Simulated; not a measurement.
`F[Si](Cl)(Cl)[O][GeH3]` + `CCC#CF` → `FC#C[CH2][GeH3]` + `CO[Si](F)(Cl)Cl`  (formal exchange of groups at a Ge–O bond)

Gas-phase electronic energies from the program, PBE0-D4/def2-TZVP geometries. CCSD(T)/CBS adds triple-zeta CCSD(T) − MP2 to the extrapolated MP2 energy (def2 sets, frozen cores). DFT in def2-TZVPP. For Ge outer-core shells are correlated without core-valence functions, which leaves a few kJ/mol of doubt a bond. Scalar relativity is left out up to krypton. One conformer a species, not always the lowest.

`F[Si](Cl)(Cl)[O][GeH3]`:

Z-matrix (Å, degrees):
```
Si
Cl 1 2.029
Cl 1 2.028 2 108.9
F 1 1.575 2 107.8 3 -116.7
O 1 1.592 2 111.6 3 123.8
Ge 5 1.792 1 138.2 2 -58.7
H 6 1.533 5 107.2 1 -57.9
H 6 1.533 5 107.2 1 62.7
H 6 1.529 5 104.3 1 -177.6
```

`CCC#CF`:

Cartesian coordinates in Å:
```
C -0.915 0.873 0.443
C 0.519 0.358 0.354
C 0.642 -0.837 -0.470
C 0.715 -1.816 -1.151
F 0.803 -2.863 -1.877
H -1.298 1.126 -0.547
H -1.572 0.117 0.875
H -0.960 1.767 1.069
H 1.169 1.139 -0.053
H 0.897 0.138 1.357
```

`FC#C[CH2][GeH3]`:

```xyz
10

F    -1.716   -2.460   -2.000
C    -0.929   -1.581   -1.512
C    -0.182   -0.758   -1.071
C     0.687    0.240   -0.487
Ge    0.046    0.788    1.299
H     0.739    1.130   -1.119
H     1.705   -0.144   -0.381
H    -1.365    1.379    1.170
H     1.002    1.847    1.878
H     0.013   -0.439    2.222
```

`CO[Si](F)(Cl)Cl`:

Cartesian coordinates in Å:
```
C -0.988 0.674 -0.790
O -0.642 -0.030 0.391
Si 0.787 -0.668 0.743
F 1.137 -1.853 -0.243
Cl 0.703 -1.396 2.616
Cl 2.276 0.695 0.556
H -2.001 1.053 -0.660
H -0.962 0.011 -1.658
H -0.310 1.515 -0.956
```

**Question.** Is it downhill or uphill in electronic energy at CCSD(T)/CBS, and by how much? (An estimate is asked.)

**Answer.** The program gave: Uphill: ΔE = +26.7 kcal/mol.

**Question.** What do these levels give: PBE-D4, r2SCAN-D4, ωB97M-V, r2SCAN, CCSD(T)/def2-TZVPP, HF/CBS(def2)? (Estimate.)

**Answer.** The calculation gave: PBE-D4 23.9, r2SCAN-D4 25.9, ωB97M-V 26.3, r2SCAN 25.8, CCSD(T)/def2-TZVPP 26.7, HF/CBS(def2) 30.1 kcal/mol.

Largest T1 diagnostic among the species: 0.012.

From PBE to PBE0 (25 % exact exchange), in def2-TZVPP and without D4, ΔE moves by +1.3 kcal/mol. In def2-TZVPP, CCSD(T) changes the Hartree–Fock value by −2.8 kcal/mol (the triples alone add −0.4 kcal/mol) and MP2 changes it by −2.0 kcal/mol.

Wall times of runs on species here (9 to 10 atoms): PBE-D4/def2-TZVPP single point (4 runs), 1.5 to 3.5 s each on 2 to 4 threads, plus one NVIDIA H100 GPU for one of the runs; r2SCAN-D4/def2-TZVPP single point (4 runs), 2.9 to 7 s each on 2 to 4 threads, plus one NVIDIA H100 GPU for one of the runs; PBE0-D4/def2-TZVP relaxation (4 runs), 23 s to 4 min each on 2 to 4 threads, plus one NVIDIA H100 GPU for one of the runs; CCSD(T)/def2-TZVPP single point (4 runs), 6.5 s to 3.7 min each on 2 to 4 threads, plus one NVIDIA H100 GPU for one of the runs. The processor was Arm Neoverse V1 (where recorded). Some hosts and some GPUs were shared with other jobs. The program was a development build.
